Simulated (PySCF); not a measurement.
Species: C7H11O (doublet state).
SMILES with atom numbers: `[CH2:1]=[C:2]=[CH:3][C:4]([OH:5])[CH2:6][CH2:7][CH3:8]` (hydrogens: H9, H10 on C1; H11 on C3; H12 on O5; H13, H14 on C6; H15, H16 on C7; H17, H18, H19 on C8)

Geometry (GFN2-xTB, Å), atoms numbered from 1 in this order:
```xyz
19
C7H11O angstrom
C      2.5827    1.2977   -0.9097
C      2.1704    0.2075   -0.3576
C      1.7611   -0.9259    0.2330
C      0.4631   -1.4123    0.2109
O      0.1156   -2.5691    0.8541
C     -0.6673   -0.7077   -0.4581
C     -1.2358    0.4204    0.4178
C     -2.3716    1.1522   -0.2837
H      2.9461    1.3338   -1.9304
H      2.5939    2.2486   -0.3889
H      2.5151   -1.5030    0.7618
H      0.8866   -2.9468    1.2937
H     -0.3177   -0.2785   -1.3997
H     -1.4559   -1.4329   -0.6643
H     -0.4326    1.1221    0.6512
H     -1.5962   -0.0052    1.3561
H     -3.1822    0.4659   -0.5184
H     -2.7641    1.9433    0.3512
H     -2.0210    1.5991   -1.2113
```

The hyperfine couplings belong to this conformer and change with its torsions.

Method: PySCF, UKS B3LYP, pcH-1 on C H O, non-relativistic, mean-field spin-orbit, GIAO. Isolated species at its GFN2-xTB geometry (one conformer only). A GFN2-xTB geometry isn't a minimum of the functional, and hyperfine couplings can be far from their values at a DFT geometry. No stability test was run, so a lower SCF solution isn't excluded.

The Mulliken spin populations are largest on C2 (+0.57), C4 (+0.57), C3 (-0.22) and C1 (-0.11). The positive populations add up to 1.39 and the negative ones to -0.39, together 2S = 1.

Task: How do the β-proton couplings of this frozen conformer go with θ, the angle between the C–H bond and the normal to the plane of the spin centre's three neighbours, both seen down the bond from centre to carbon?

Result: 
| β H | on | centre | θ (°) | cos²θ | a (G) |
| --- | --- | --- | --- | --- | --- |
| H13 | C6 | C4 | 51 | 0.39 | +8.61 |
| H14 | C6 | C4 | 68 | 0.15 | +4.17 |

Couplings in gauss use g_iso = 2.0027.

The run took 99 s of wall time (with the writing of density and orbital grids) on one thread, Arm Neoverse V1 (aarch64) (shared host), and the process peaked at 1.1 GiB of memory.
